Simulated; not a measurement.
Effect of the nuclear size on neutral oganesson, [Rn] 5f14 6d10 7s2 7p6. Method: Dirac Kohn-Sham, LDA (Slater exchange, Perdew-Wang correlation), spin-unpolarised, spherical densities, finite nucleus; Fermi nuclear charge, rms radius 6.14 fm; computed with a radial shooting solver on a logarithmic mesh with Libxc functionals. The rms radius is varied about that value; shifts are against it.

| rms radius (fm) | total energy shift (eV) | density at nucleus (e/bohr^3) | 1s1/2 shift (meV) | 2s1/2 shift (meV) | 6s1/2 shift (meV) | 6p1/2 shift (meV) | 7s1/2 shift (meV) | 7p1/2 shift (meV) | 7p3/2 shift (meV) |
|---|---|---|---|---|---|---|---|---|---|
| 4.9818 | -1780 | 7.592e+07 | -611000 | -141000 | -820 | -159 | -143 | -19.0 | 5.43 |
| 5.7916 | -529 | 6.459e+07 | -181000 | -41700 | -243 | -47.2 | -42.3 | -5.66 | 1.61 |
| 6.1352 | 0 | 6.072e+07 | 0.000 | 0.000 | 0.000 | 0.000 | 0.000 | 0.000 | 0.000 |
| 6.3683 | 358 | 5.834e+07 | 123000 | 28200 | 164 | 32.0 | 28.5 | 3.84 | -1.09 |
| 6.9389 | 1230 | 5.321e+07 | 422000 | 96800 | 563 | 110 | 97.9 | 13.2 | -3.77 |

Slopes of the eigenvalues against <r^2> in GHz/fm^2, as finite differences over the two radii next to the reference (eigenvalue slopes, not the field-shift constants of lines): 1s1/2 1.05e+07, 2s1/2 2410000, 6s1/2 14000, 6p1/2 2730, 7s1/2 2440, 7p1/2 327, 7p3/2 -93.4.

Run times: 5 timed runs behind this took 0.29 s of wall time each, on one thread of Arm Neoverse N1. The hosts were shared with other jobs, which can slow a run.
